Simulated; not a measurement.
`CC(=O)CC=O` + `O[SiH](F)F` → `CC(=O)O[SiH](F)F` + `CC=O`  (substitution at a C–C bond)

Isolated molecules relaxed with PBE0-D4/def2-TZVP; ΔE leaves out vibrations. CCSD(T)/CBS adds triple-zeta CCSD(T) − MP2 to the extrapolated MP2 energy (def2 sets, frozen cores). This one scheme is used for every species. DFT in def2-TZVPP. One conformer a species, not always the lowest.

| level | ΔE (kJ/mol) |
| --- | --- |
| revPBE | -33.2 |
| MP2/def2-QZVPP | -27.6 |

What does CCSD(T)/CBS give? (Estimate.)

The calculation gave: -28.8 kJ/mol. The listed levels differ from it by -4.4, 1.2 kJ/mol.

What do rigid-rotor, harmonic-oscillator terms from PBE0-D4/def2-TZVP frequencies (298.15 K, 1 bar) make of the CCSD(T)/CBS value? (Best estimate.)

Computed: ΔZPE = 0.0 kJ/mol, ΔH = -28.3 kJ/mol, ΔS = -9 J/(mol·K), ΔG = -25.6 kJ/mol. Modes under 50 cm⁻¹ make the entropy rough.

Largest T1 diagnostic among the species: 0.015.

Leaving LDA and LC-ωPBE aside and taking each functional with its dispersion term where it has one, the values, not all of them listed here, spread over 7.0 kJ/mol, from B97M-V to revPBE-D4. In def2-TZVPP, CCSD(T) changes the Hartree–Fock value by +10.7 kJ/mol (the triples alone add +0.1 kJ/mol) and MP2 changes it by +13.2 kJ/mol.

CCSD(T)/CBS has its own doubt, a few kJ/mol and more with outer-core shells, so smaller differences from it don't rank the levels.

Wall-clock times of runs on species here: PBE0-D4/def2-TZVP vibrational analysis (4 runs), 21 s to 1.9 min each. They ran on 2 to 4 threads of various AMD EPYC, Arm Neoverse and Intel Xeon processors (where recorded), plus one NVIDIA H100 GPU for one of the runs. Some shared hosts and GPUs; development build.
